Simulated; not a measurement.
All-electron atom: the caesium ion Cs2+ in [Kr] 4d9.75 5s2 5p5.25 (fractional occupations, a model configuration). Method: scalar-relativistic Kohn-Sham, Wu-Cohen GGA, spin-polarised, spherical densities, finite nucleus; open shells are filled with parallel spins first (spin-orbit coupling, left out, can overturn this in heavy ions); Fermi nuclear charge, rms radius 4.8041 fm; computed with a radial shooting solver on a logarithmic mesh with Libxc functionals.

Radial electron density D(r) = 4 pi r^2 rho(r):

r (bohr),D(r) (e/bohr),spin D(r)
0.001598,4.975,-0.00000919
0.001846,6.302,-0.0000112
0.002115,7.849,-0.0000132
0.002443,9.855,-0.0000153
0.002798,12.16,-0.0000169
0.003232,15.09,-0.0000176
0.003732,18.58,-0.0000159
0.004276,22.45,-0.0000103
0.004938,27.17,0.00000311
0.005658,32.20,0.0000278
0.006534,38.07,0.0000750
0.007486,44.00,0.000151
0.008645,50.46,0.000285
0.009905,56.44,0.000489
0.01144,62.24,0.000827
0.01321,67.03,0.00135
0.01514,70.20,0.00210
0.01748,71.77,0.00325
0.02003,71.48,0.00479
0.02313,69.53,0.00703
0.0265,66.77,0.00983
0.0306,63.99,0.0136
0.03506,62.77,0.0178
0.04049,64.18,0.0227
0.04676,69.00,0.0277
0.05357,76.19,0.0320
0.06187,84.78,0.0356
0.07088,91.23,0.0382
0.08186,93.56,0.0414
0.09379,90.26,0.0473
0.1083,82.11,0.0603
0.1241,73.40,0.0816
0.1433,67.68,0.113
0.1655,68.41,0.144
0.1896,73.77,0.160
0.219,79.02,0.145
0.2509,77.82,0.0987
0.2898,67.35,0.0342
0.332,51.70,-0.00127
0.3834,36.11,0.0325
0.4392,28.00,0.144
0.5073,27.32,0.306
0.5858,30.29,0.433
0.6712,31.16,0.458
0.7751,27.51,0.388
0.8881,21.10,0.300
1.026,14.34,0.266
1.175,9.951,0.322
1.357,7.580,0.436
1.555,6.496,0.525
1.795,5.476,0.535
2.074,4.148,0.446
2.376,2.762,0.313
2.744,1.499,0.175
3.143,0.6978,0.0819
3.63,0.2549,0.0291
4.159,0.08022,0.00883
4.803,0.01818,0.00188
5.503,0.003377,0.000319
6.355,0.0004056,0.0000333

D(r) has 4 maxima, at r = 0.0183, 0.0806, 0.230, 0.645 bohr, and minima at 0.0353, 0.152, 0.476 bohr, inside which lie 1.97, 11.17, 28.93 electrons.

Time and hardware: the run behind this took 0.27 s of wall time on one thread (processor not recorded).
